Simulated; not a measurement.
Results of a calculation; reference values are marked as such.
The nuclear charge of neutral lawrencium is varied continuously with 103 electrons held in [Rn] 5f14 7s2 7p1. Level of theory: scalar-relativistic Kohn-Sham, LDA (Slater exchange, Perdew-Wang correlation), spin-polarised, spherical densities, finite nucleus; open shells are filled with parallel spins first (spin-orbit coupling, left out, can overturn this in heavy ions); Fermi nuclear charge, rms radius 5.95 fm (estimated from 0.836 A^(1/3) + 0.57 fm) (a radial shooting solver on a logarithmic mesh with Libxc functionals). By the Hellmann-Feynman theorem dE/dZ = E(electron-nucleus)/Z, the electronic potential at the nucleus (averaged over a nucleus of fixed radius). The scalar-relativistic energy here is not variational (the density holds large components alone), so the two differ by a part that grows with Z.

Z       E (hartree)  E(electron-nucleus)/Z (hartree)  HOMO  e(HOMO) (eV)  <r> HOMO (bohr)
102.75  -37234.9074                         -939.238    7p        -1.030            5.673
103     -37474.1795                         -943.506    7p        -2.145            5.122
103.25  -37714.5619                         -947.787    7p        -3.407            4.740
103.5   -37956.0584                         -952.084    7p        -4.791            4.448
103.75  -38198.6733                         -956.395    7p        -6.284            4.214
104     -38442.4110                         -960.724    7p        -7.874            4.019

The central difference of E at Z = 103 is -959.309 hartree, to compare with the third column; the second derivative is -17.8 hartree.

Timing: 6 timed runs behind this took 0.27 to 0.36 s of wall time each (median 0.28 s), on one thread (processor not recorded).
